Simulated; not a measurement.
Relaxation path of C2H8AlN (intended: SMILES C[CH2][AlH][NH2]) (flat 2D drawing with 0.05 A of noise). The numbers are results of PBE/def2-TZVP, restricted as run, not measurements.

SMILES: [NH2][AlH][CH2]C
```xyz
12

C      2.2664     0.2218    -0.0357
C      0.5050    -0.1672    -0.0311
Al    -1.3196    -0.6973     0.0278
N     -2.5413     0.5207    -0.0061
H      2.5190    -0.7537     0.0500
H      1.8420     1.3378     0.0313
H      3.2475     0.5755     0.0093
H      0.8302    -1.3510    -0.0541
H      0.1746     0.8615    -0.0090
H     -1.6865    -2.3066     0.0774
H     -3.5125     0.1898    -0.0206
H     -2.3251     1.5687    -0.0392
```
Charge 0, spin multiplicity 1.

Energy above the end point at the optimiser's evaluations (trial steps that it rejected included):

```json
[
 {"evaluation": "1", "kcal/mol": "232.72"},
 {"evaluation": "5", "kcal/mol": "55.34"},
 {"evaluation": "9", "kcal/mol": "18.47"},
 {"evaluation": "13", "kcal/mol": "4.12"},
 {"evaluation": "17", "kcal/mol": "0.86"},
 {"evaluation": "21", "kcal/mol": "0.33"},
 {"evaluation": "26", "kcal/mol": "0.23"},
 {"evaluation": "30", "kcal/mol": "0.10"},
 {"evaluation": "34", "kcal/mol": "0.03"},
 {"evaluation": "38", "kcal/mol": "0.01"},
 {"evaluation": "42", "kcal/mol": "0.00"},
 {"evaluation": "46", "kcal/mol": "0.00"}
]
```

Distances along the way (Å):

| evaluation | C1–C2 | C2–H8 | C1–H6 |
|---|---|---|---|
| 1 | 1.80 | 1.23 | 1.20 |
| 10 | 1.55 | 1.11 | 1.10 |
| 19 | 1.55 | 1.10 | 1.10 |
| 28 | 1.54 | 1.11 | 1.10 |
| 37 | 1.54 | 1.11 | 1.10 |
| 46 | 1.54 | 1.11 | 1.10 |

Outcome: the intended bonds are there; minimum (C1). Another start of this set ends 0.30 kcal/mol lower at this level (same bonds; that end against this one: another conformation, C–C–Al–N torsions 0° against 151°; Cs).
